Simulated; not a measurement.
All-electron atom: Md XVIII in [Hg] 5f4. Method: non-relativistic Kohn-Sham, TPSS, spin-polarised, spherical densities, point nucleus; open shells are filled with parallel spins first (spin-orbit coupling, left out, can overturn this in heavy ions); meta-GGA in the generalised Kohn-Sham scheme; relativity is left out, which matters for an element this heavy; computed with a radial shooting solver on a logarithmic mesh with Libxc functionals.

Normalised radial functions P(r) = r R(r), r in bohr:

```
   r/bohr * 5p down, o 5f down, + 6s up (the largest magnitude, 1.5, reaches the edge; | marks zero, & curves that meet)
0.0007593                             &+
 0.001005                             &+
 0.001329                             &+
 0.001773                             &+
 0.002346                             & +
 0.003104                             & +
  0.00414                             o* +
 0.005477                             o* +
 0.007247                             o *+
 0.009589                             o  &
  0.01279                             o + *
  0.01692                             o+    *
  0.02239                            +o      *
  0.02963                          +  o       *
  0.03951                        +    |o     *
  0.05228                         +   |o *
  0.06917                         *   +  o
  0.09153                   *         |    &
   0.1221                   *         |      + o
   0.1615                            *|+          o
   0.2137                      +      |            &
    0.285                     +       |       o      *
   0.3771                          o *|  +
    0.499        *    o               |            +
   0.6603  *   o                      |     +
   0.8806         o  *    +           |
    1.165        +        o     *     |
    1.542               +        o   *|
     2.04                         +  o*
    2.721                            +&
      3.6                             &
```

5p down: eigenvalue -596.30 eV, 3 radial nodes at r = 0.0595, 0.163, 0.374 bohr, <r> = 0.654 bohr, 90 % of the charge inside 0.921 bohr. 5f down (empty): eigenvalue -336.12 eV, 1 radial node at r = 0.352 bohr, <r> = 0.784 bohr, 90 % of the charge inside 1.15 bohr. 6s up: eigenvalue -316.71 eV, 5 radial nodes at r = 0.0189, 0.0696, 0.169, 0.357, 0.733 bohr, <r> = 1.17 bohr, 90 % of the charge inside 1.62 bohr.

Time and hardware: the calculation behind this took 0.25 s on one thread (processor not recorded).
